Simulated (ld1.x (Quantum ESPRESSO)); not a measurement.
## Pseudopotential generation for fermium (Fm): ultrasoft, BLYP, fully relativistic.

Input for ld1.x (Quantum ESPRESSO) 7.5:

```
&input
   title='Fm', zed=100., rel=2, dft='BLYP', iswitch=3,
   config='[Rn] 5f11 6d1 7s1.75 7p0', rel_dist='average',
   nld=5, rlderiv=3.60, eminld=-7.0, emaxld=5.0, deld=0.02
 /
 &inputp
   pseudotype=3, tm=.true., lloc=-1, rcloc=1.45,
   nlcc=.true., new_core_ps=.true., rcore=1.60,
   which_augfun='PSQ', rmatch_augfun=1.80,
   file_pseudopw='Fm.UPF', file_wfcaegen='ae.wfc', file_wfcncgen='nc.wfc', file_beta='beta', file_chi='chi', file_wfcusgen='us.wfc'
 /
6
6S  1  0   2.00   0.00  1.65  1.80  0.0
7S  2  0   1.75   0.00  1.65  1.80  0.0
6P  2  1   6.00   0.00  2.05  2.65  0.0
7P  3  1   0.00   0.00  2.05  2.65  0.0
6D  3  2   1.00   0.00  2.55  3.30  0.0
6D  3  2   0.00   0.30  2.55  3.30  0.0
 &test
   configts(1)='6s2 6p6 6d1 7s1.75 7p0'
 /
```

Command:

```bash
ld1.x < Fm.in > Fm.out
```

Resulting log (shortened: banner, matrices, multipoles, cross overlaps and the repeated all-electron block are left out):

```
[... start of the log left out ...]

     Wfc 6S LC norm =  0.99958496 SC norm =  0.00041504 missing  0.00000000

     Wfc 7S LC norm =  0.99995419 SC norm =  0.00004435 missing  0.00000146

     Wfc 6P LC norm =  0.99966755 SC norm =  0.00033244 missing  0.00000000

     Wfc 6P LC norm =  0.99977162 SC norm =  0.00022832 missing  0.00000006

     Wfc 7P LC norm =  0.99997604 SC norm =  0.00002383 missing  0.00000013

     Wfc 7P LC norm =  0.99998413 SC norm =  0.00001373 missing  0.00000215

     Wfc 6D LC norm =  0.99992720 SC norm =  0.00007278 missing  0.00000002

     Wfc 6D LC norm =  0.99994071 SC norm =  0.00005677 missing  0.00000252
      Wfc-us  6S rcutus= 1.813  Estimated cut-off energy=    16.54 Ry
      Wfc-us  7S rcutus= 1.813  Estimated cut-off energy=    32.07 Ry
      Wfc-us  6P rcutus= 2.637  Estimated cut-off energy=    12.82 Ry
      Wfc-us  6P rcutus= 2.637  Estimated cut-off energy=    12.33 Ry
      Wfc-us  7P rcutus= 2.637  Estimated cut-off energy=    23.91 Ry
      Wfc-us  7P rcutus= 2.637  Estimated cut-off energy=    22.77 Ry
      Wfc-us  6D rcutus= 3.303  Estimated cut-off energy=    10.57 Ry
      Wfc-us  6D rcutus= 3.303  Estimated cut-off energy=    10.48 Ry
      Wfc-us  6D rcutus= 3.303  Estimated cut-off energy=    15.78 Ry
      Wfc-us  6D rcutus= 3.303  Estimated cut-off energy=    14.00 Ry

     Q pseudized with Bessel functions
     Expected ecutrho=     115.6842 due to l1=  2   l2=  2

 %%%%%%%%%%%%%%%%%%%%%%%%%%%%%%%%%%%%%%%%%%%%%%%%%%%%%%%%%%%%%%%%%%%%%%%%%%%%%%
     Error in routine chargeps (1):
     negative rho
 %%%%%%%%%%%%%%%%%%%%%%%%%%%%%%%%%%%%%%%%%%%%%%%%%%%%%%%%%%%%%%%%%%%%%%%%%%%%%%

     stopping ...
```

The run stopped because the spherical valence density built from the smooth waves and the augmentation charge turned negative at some radius.

The run took about 0.31 s on one core of a shared server CPU.
